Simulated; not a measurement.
`ClC[SiH2][GeH3]`. Charge 0, multiplicity 1. The structure was optimised at the PBE0-D4/def2-TZVP level. It is one conformer, not always the lowest.

```xyz
11

Cl    1.043   -1.381   -1.820
C     0.867    0.360   -1.458
Si   -0.616    0.624   -0.317
Ge   -0.369   -0.664    1.666
H     1.797    0.693   -0.997
H     0.747    0.881   -2.408
H    -0.687    2.076    0.014
H    -1.854    0.241   -1.045
H     1.049   -0.477    2.235
H    -0.600   -2.158    1.400
H    -1.378   -0.194    2.728
```

(1) What is the dipole moment at PBE/def2-TZVPP? (Estimate.)

(2) And with r2SCAN, B3LYP, ωB97M-V? (An estimate is asked.)

(3) Give the Mulliken charges with PBE, ωB97M-V, B3LYP in def2-TZVPP. (Estimate.)

Answers

(1) The calculation gave: 1.45 D, with components (0.14, 1.44, -0.03) D in this frame, pointing from negative to positive charge.

(2) The program gave: r2SCAN 1.57 D, B3LYP 1.55 D, ωB97M-V 1.55 D.

(3) Computed: 
| atom | PBE | ωB97M-V | B3LYP |
| --- | --- | --- | --- |
| Cl1 | -0.14 | -0.12 | -0.16 |
| C2 | -0.18 | -0.28 | -0.20 |
| Si3 | 0.12 | 0.14 | 0.20 |
| Ge4 | 0.04 | -0.08 | 0.02 |
| H5 | 0.13 | 0.15 | 0.13 |
| H6 | 0.14 | 0.15 | 0.14 |
| H7 | -0.06 | -0.02 | -0.07 |
| H8 | -0.04 | -0.01 | -0.05 |
| H9 | -0.01 | 0.02 | -0.01 |
| H10 | 0.01 | 0.03 | 0.01 |
| H11 | -0.01 | 0.02 | -0.01 |

B3LYP here is the variant with VWN-RPA as its local correlation; programs differ in this.

Wall times of runs on this molecule (11 atoms): PBE0-D4/def2-TZVPP single point, 4.4 s; wB97M-V/def2-TZVPP single point, 16 s; PBE0-D4/def2-TZVP relaxation, 28 s. They ran on 4 threads of Arm Neoverse V1. The hosts were shared, and the program was a development build.
